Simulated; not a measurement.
Compare A (`[CH2][Si](O)(O)F`•) with its isomer B (`CO[SiH]([O])F`•).

Calculated with an electronic-structure code (gas phase, PBE0-D4/def2-TZVP geometries, no zero-point term in ΔE). CBS: MP2 limit from def2 TZ/QZ plus the TZ coupled-cluster correction, frozen cores. DFT in def2-TZVPP. B3LYP here is the variant with VWN-RPA as its local correlation; programs differ in this. Open shells (•) are unrestricted, without spin–orbit coupling. One conformer a species, not always the lowest.

Q: Which isomer does CCSD(T)/CBS put lower? Give the gap. (Best estimate.)

A: The calculation gave: A, by 48.5 kcal/mol.

Q: Give E(B) − E(A) in kcal/mol with B2PLYP, HF/def2-TZVPP, LDA (SPW92), ωB97M-V, CCSD(T)/def2-SVP, B3LYP, r2SCAN-D4. (Estimate.)

A: The calculation gave: B2PLYP 45.5, HF/def2-TZVPP 34.9, LDA (SPW92) 49.0, ωB97M-V 45.6, CCSD(T)/def2-SVP 39.1, B3LYP 42.9, r2SCAN-D4 47.0. None reverses the order clearly.

Q: Does the order hold for the free energy at 298.15 K (harmonic terms from PBE0-D4)? (Estimate.)

A: Computed: Yes: G(B) − G(A) = +49.1 kcal/mol, for one conformer each. Modes under 60 cm⁻¹, often nearly free rotors, make the harmonic entropy too high.

Largest T1 diagnostic: 0.014.

From PBE to PBE0 (25 % exact exchange), in def2-TZVPP and without D4, E(B) − E(A) moves by +0.9 kcal/mol. In def2-TZVPP, CCSD(T) changes the Hartree–Fock value by +11.3 kcal/mol (the triples alone add +0.6 kcal/mol) and MP2 changes it by +17.4 kcal/mol.

Wall times of runs on species here (9 atoms): PBE0-D4/def2-TZVPP single point (2 runs), 3.4 to 7.5 s each; CCSD(T)/def2-SVP single point (2 runs), 11 to 12 s each; PBE0-D4/def2-TZVP relaxation (2 runs), 44 to 68 s each; CCSD(T)/def2-TZVPP single point (2 runs), 12 to 14 min each. They ran on 4 threads of Arm Neoverse V2 or Intel Xeon Platinum 8488C. The hosts were shared, and the program was a development build.
